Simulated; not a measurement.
The numbers below are computed, except where a source is named.
Valence configurations of the americium ion Am2+ (all share [Rn]). Level of theory: Dirac Kohn-Sham, PBEsol, spin-unpolarised, spherical densities, finite nucleus; open shells fill j = l - 1/2 first; Fermi nuclear charge, rms radius 5.9048 fm (a radial shooting solver on a logarithmic mesh with Libxc functionals). Energies are relative to 5f7; eigenvalues in eV.

valence              E (eV)  e(5f5/2)  e(5f7/2)  e(6d3/2)  e(7p1/2)  e(7s1/2)
5f7                   0.000   -16.261   -15.102         -         -         -
5f6.5 7s0.5           0.642   -18.779   -17.573         -         -   -15.480
5f6 7s1               2.117   -21.453         -         -         -   -16.371
5f6 6d1               2.626   -19.676         -   -14.762         -         -
5f5.5 6d0.5 7s1       5.149   -23.371         -   -16.682         -   -16.763
5f6 7p1               6.361   -22.396         -         -   -12.689         -
5f5 6d1 7s1           8.815   -25.339         -   -17.352         -   -17.131
5f5.5 7s0.5 7p1       9.586   -25.237         -         -   -13.333   -17.776
5f5 6d0.5 7s1 7p0.5  11.243   -26.764         -   -18.351   -13.324   -17.876
5f4.5 6d0.5 7s1 7p1  18.614   -30.239         -   -20.015   -14.167   -18.927

NIST lists [Rn] 5f7 as the ground configuration; this level of theory agrees among the configurations tried. The energies are those of spherical spin-averaged densities, not of single terms.

Timing: 10 timed runs behind this took 0.18 to 0.2 s of wall time each (median 0.19 s), on one thread (processor not recorded).
